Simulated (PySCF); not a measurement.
Spectrum to structure. Method: TDDFT CAM-B3LYP/def2-SVPD, vertical, gas phase, core orbitals frozen in the response (PySCF 2.14.0, density-fitted response routines). Geometries: GFN2-xTB, one conformer each.

```
state  E (eV)       f
   S1    5.01   1.130
   S2    6.13  0.0021
   S3    6.37  0.0000
   S4    6.67  0.0039
   S5    6.71  0.0031
   S6    7.03  0.0068
   S7    7.29   0.022
   S8    7.32  0.0058
```

Triplets computed (Tamm–Dancoff): 2.60, 4.33, 5.35 eV.

Problem. Which candidate is it? All have the formula C6H6F2.
A. `FC1[C@H](/C(=C/F)C=1)C`
B. `C[C@H]1C(F)=C/C1=C/F`
C. `C(F)(F)=C/C=C/C=C`
D. `F[C@]12C=C[C@](F)(C1)C2`

Solution. C. Its S1, at 5.01 eV, is the lowest among the candidates; the nearest of the others has S1 at 5.88 eV. S1 is HOMO→LUMO (98%). Löwdin shares by element: HOMO carbon 63% or more (atoms not listed hold the other 37%); LUMO carbon 66% or more (atoms not listed hold the other 34%). At the same level the other candidates give, for their lowest levels:
- `C[C@H]1C(F)=C/C1=C/F`: 5.95 eV (f 0.301); 6.29 eV (f 0.048); 6.86 eV (f 0.019); 6.90 eV (f 0.073); 7.14 eV (f 0.031); T1 3.47 eV; HOMO -7.93, LUMO 0.65 eV
- `F[C@]12C=C[C@](F)(C1)C2`: 6.28 eV (f 0.084); 7.25 eV (f 0.001); 7.35 eV (f 0.076); 7.74 eV (f 0.017); 7.90 eV (f 0.000); T1 3.84 eV; HOMO -8.80, LUMO 0.67 eV
- `C[C@@H]1C(F)=C/C1=C\F`: 5.88 eV (f 0.306); 6.36 eV (f 0.035); 6.79 eV (f 0.031); 7.07 eV (f 0.077); 7.29 eV (f 0.008); T1 3.47 eV; HOMO -7.98, LUMO 0.56 eV

Conformer computed: `[CH2:1]=[CH:2]/[CH:3]=[CH:4]/[CH:5]=[C:6]([F:7])[F:8]`: C1–C2–C3–C4 180°, C3–C4–C5–C6 180°.

Run times: 4 timed runs behind this (TDDFT CAM-B3LYP/def2-SVPD; inputs of 14 atoms) took 41 to 81 s of wall time each, on one thread of Arm Neoverse N1 or Arm Neoverse V2. The hosts were shared with other jobs, which can slow a run.
